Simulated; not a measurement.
Program: an electronic-structure code.

input.yaml

```yaml
accuracy: low
crystal:
  lattice:
    - [5.977695, 0.0, 0.0]
    - [0.0, 5.977695, 0.0]
    - [0.0, 0.0, 5.977695]
  atoms:
    - { symbol: O, position: [0.18056851, 0.46397082, 0.94563175] }
    - { symbol: H, position: [0.25502169, 0.58047178, 1.03777831] }
    - { symbol: H, position: [0.0459555, 0.48923757, 1.04004942] }
    - { symbol: O, position: [0.43079214, 0.27188921, 0.37687421] }
    - { symbol: H, position: [0.28145013, 0.25256697, 0.44804624] }
    - { symbol: H, position: [0.43726545, 0.12002099, 0.30361339] }
    - { symbol: O, position: [0.78661718, 0.2458249, 0.03617663] }
    - { symbol: H, position: [0.77094645, 0.0909119, 0.06958607] }
    - { symbol: H, position: [0.8653539, 0.24070876, -0.10111401] }
    - { symbol: O, position: [-0.12277312, 0.38342113, 0.47191843] }
    - { symbol: H, position: [-0.03818414, 0.51798791, 0.39801474] }
    - { symbol: H, position: [-0.11445077, 0.29615107, 0.34174098] }
    - { symbol: O, position: [0.5775902, 0.59530449, 0.70142308] }
    - { symbol: H, position: [0.48916148, 0.54603316, 0.56325016] }
    - { symbol: H, position: [0.69674144, 0.62960888, 0.59030777] }
    - { symbol: O, position: [0.61870063, 0.83936506, 0.08402942] }
    - { symbol: H, position: [0.7713824, 0.76941857, 0.09211606] }
    - { symbol: H, position: [0.52737686, 0.74837679, -0.03493974] }
    - { symbol: C, position: [0.13004218, 0.92402656, 0.65552331] }
    - { symbol: C, position: [0.1682146, 0.88642039, 0.41648905] }
    - { symbol: "N", position: [0.11021058, 0.85865867, 0.24093561] }
    - { symbol: H, position: [-0.02839822, 0.98811531, 0.70514315] }
    - { symbol: H, position: [0.18541337, 0.76947101, 0.73985228] }
    - { symbol: H, position: [0.2346745, 1.06422038, 0.72820884] }
basis:
  ecutwfc: 420.0
kpoints:
  mp_grid: { grid: [1, 1, 1] }
hamiltonian:
  xc: pbe
  dispersion: d3bj
scf:
  occupations: { method: fermi_dirac, width: 0.02 }
  lower_state_search: "off"
  max_iter: 77
md:
  timestep: 0.5
  n_steps: 25
  ensemble: NVE
  temperature: 1000.0
  initial_velocities: maxwell_boltzmann
  seed: 648299
  friction: 0.005
```

Run as:

```bash
$ dft run input.yaml --threads 1 --pin off --max-ram 3072MiB --backend cpu --events-out ev --progress --plain --runs-dir out
```

Task: Does this input run?

Result: The input was rejected before any iteration.

```
Error: YAML parse error: error: line 46 column 13: unknown variant `NVE`, expected one of nve, nve_milne, nvt_langevin, nvt_nose_hoover, npt_langevin
  --> <input>:46:13
   |
44 |   timestep: 0.5
45 |   n_steps: 25
46 |   ensemble: NVE
   |             ^ unknown variant `NVE`, expected one of nve, nve_milne, nvt_langevin, nvt_nose_hoover, npt_langevin
47 |   temperature: 1000.0
48 |   initial_velocities: maxwell_boltzmann
```

The PBE-D3(BJ) dynamics run behind this (24 atoms in its input) lasted 0.02 s of wall time on one thread of Arm Neoverse V1. The host was shared, and the program was a development build.
